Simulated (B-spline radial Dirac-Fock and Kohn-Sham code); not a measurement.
How the binding energies of Bk⁸⁹⁺ add up

System: the Bk⁸⁹⁺ ion, [He] 2s2 2p4; nuclear rms radius 5.8153 fm (A = 247).

The computed values come from a radial atomic solver: Dirac-Fock energy differences between relaxed states, corrected for Breit and QED terms. Electron correlation is not included. Energies are counted from the vacuum level.

All terms are in eV, carry their sign (relaxation lowers the binding energy) and add up to the binding energy; ⟨r⟩ is the mean radius of the orbital in the initial state.

| subshell | −ε (Koopmans) | relaxation | Breit | self-energy | vacuum polarisation | binding energy | ⟨r⟩ (bohr) |
| --- | --- | --- | --- | --- | --- | --- | --- |
| 1s | 143437.1 | -22.51 | -512.65 | -428.86 | 115.93 | 142589.0 | 0.013 |
| 2s | 35245.2 | -2.43 | -62.77 | -76.73 | 20.08 | 35123.4 | 0.051 |
| 2p | 31151.4 | -2.75 | -65.00 | -9.45 | 0.89 | 31075.1 | 0.051 |

For the deepest level, K (1s), the Breit terms make up -0.360 % of the binding energy, QED -0.219 % and orbital relaxation -0.016 %.

Going to the tabulated ground configuration of the next ion removes an electron from L2,3 (2p), computed at 31075.1 eV. NIST lists 29300 ± 300 eV as the ionisation energy of this species (theoretical), -1775.11 eV from the computed value. Where a p, d or f shell is open in either ion the computed value averages over both j values and all terms, while the table refers to the lowest levels; that difference holds spin-orbit splitting (largest in heavy or highly charged ions), term energies where several electrons share open shells, and correlation, and it can reach 10 % or more.
